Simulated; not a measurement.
`CBCO` and `CB(C)CO` differ in one atom or group.

PBE0-D4/def2-TZVP geometries, multiplicity 1. Each molecule was computed in one conformer, which needn't be the lowest.

| property | `CBCO` |
| --- | --- |
| HOMO energy (B3LYP/def2-TZVPP) / eV | -7.54 |
| LUMO energy (PBE0/def2-TZVPP) / eV | -0.99 |
| HOMO–LUMO gap (ωB97M-V/def2-TZVPP) / eV | 11.20 |
| size of the dipole moment (PBE/def2-TZVPP) / D | 1.79 |
| size of the dipole moment (B3LYP/def2-TZVPP) / D | 1.89 |
| HOMO energy (PBE0/def2-TZVPP) / eV | -7.80 |

(1) Give the same properties after the change, and the shifts. (Estimate.)

## Answers

(1) Computed: 
| property | `CB(C)CO` | shift |
| --- | --- | --- |
| HOMO energy (B3LYP/def2-TZVPP) / eV | -7.30 | 0.24 |
| LUMO energy (PBE0/def2-TZVPP) / eV | -0.39 | 0.60 |
| HOMO–LUMO gap (ωB97M-V/def2-TZVPP) / eV | 11.56 | 0.36 |
| size of the dipole moment (PBE/def2-TZVPP) / D | 1.79 | 0.00 |
| size of the dipole moment (B3LYP/def2-TZVPP) / D | 1.89 | 0.00 |
| HOMO energy (PBE0/def2-TZVPP) / eV | -7.53 | 0.27 |

With PBE0 the HOMO rises by 0.27 eV and the LUMO rises by 0.60 eV, so the gap widens by about 0.33 eV. PBE moves the HOMO by 0.21 eV and ωB97M-V by 0.30 eV. Dipoles are sizes alone; their direction can turn.

B3LYP here is the variant with VWN-RPA as its local correlation; programs differ in this.

Positive LUMOs are unbound, so they and the gaps depend on the basis.

Wall times of runs on species here (11 to 14 atoms): PBE0-D4/def2-TZVPP single point (2 runs), 3.1 to 4.8 s each on 2 to 4 threads; B97M-V/def2-TZVPP single point, 9.5 s on 2 threads; PBE0-D4/def2-TZVP relaxation (2 runs), 55 s to 1.7 min each on 2 to 4 threads; PBE0-D4/def2-TZVP vibrational analysis, 2 min on 2 threads. They ran on Arm Neoverse N1 or Arm Neoverse V2. The hosts were shared with other jobs. The program was a development build.
